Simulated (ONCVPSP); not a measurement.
# Plane-wave convergence, ONCV potential for Er

* Element: erbium (Er)
* Generator: ONCVPSP 4.0.1
* Type: optimised norm-conserving Vanderbilt (ONCV)
* Functional: PBEsol
* Relativity: fully relativistic
* Frozen core: [Kr] 4d10
* Valence charge: 22
* Reference configuration: 4f12 5s2 5p6 6s1.5 (charge +0.5)
* Partial waves: 5s+6s: rc 1.85 bohr, ncon 4, nbas 7, qcut 7.9 1/bohr, 2 projectors; 5p: rc 2.20 bohr, ncon 4, nbas 7, qcut 6.2 1/bohr, 2 projectors, debl 1.6 Ha; d scattering state at 0.12 Ha: rc 2.20 bohr, ncon 4, nbas 8, qcut 4 1/bohr, 2 projectors, debl 2.4 Ha; 4f: rc 1.25 bohr, ncon 4, nbas 9, qcut 15.1 1/bohr, 2 projectors, debl 2.3 Ha
* Local potential: polynomial inside 1.00 bohr (lpopt 4, dvloc0 3 Ha)
* Core correction: polynomial model core, fcfact 0.55

Open shells are filled in proportion to 2j + 1.

In the d channel the program set the typed energies aside and used 0.050, 2.450 Ha (j = l + 1/2; the other j can differ).

For each optimised wave give the share of its norm inside rc, the residual kinetic energy above qcut (Ha) and the cutoffs (Ha) for errors of 10, 1, 0.1 and 0.01 mHa per electron.

```tsv
wave	norm inside rc	residual KE	10 mHa	1 mHa	0.1 mHa	0.01 mHa
5s	0.911	1.5e-07	14.5	18.9	22.6	25.5
6s	0.044	3.0e-08	10.7	16.3	20.9	24.5
5p j=3/2	0.884	3.3e-07	5.8	7.4	11.9	15.7
p projector 2 j=3/2	0.076	2.3e-06	5.0	7.1	13.7	17.2
5p j=1/2	0.924	9.9e-08	7.1	9.3	11.0	12.5
p projector 2 j=1/2	0.085	2.1e-06	5.8	7.9	9.9	16.6
d projector 1 j=5/2	0.107	5.6e-04	4.9	7.3	16.5	45.1
d projector 2 j=5/2	0.157	1.4e-02	8.4	12.2	28.7	49.9
d projector 1 j=3/2	0.362	1.8e-03	6.1	9.2	39.3	48.7
d projector 2 j=3/2	0.161	1.8e-02	8.7	15.6	31.9	54.2
4f j=7/2	0.843	4.3e-05	80.3	91.7	103.0	not reached
f projector 2 j=7/2	0.051	1.1e-06	73.2	87.6	98.6	106.9
4f j=5/2	0.855	2.1e-05	80.8	92.1	102.0	394.9
f projector 2 j=5/2	0.050	1.2e-06	73.5	87.8	98.8	107.1
```

The occupied waves need 92 Ha and 103 Ha for 1 and 0.1 mHa. Note: ghosts flagged at negative energy: d3/2 at -2208.4 eV; GHOST(+) flagged for s at 124.7 eV, d5/2 at 535.3 eV. A true bound ghost makes a file unfit for plane-wave use. Tests left out (the all-electron energies of this program are off by 10 to 40 meV for near-neutral 4f atoms).

The ONCVPSP run behind this took 7.8 s of wall time on one thread (processor not recorded).
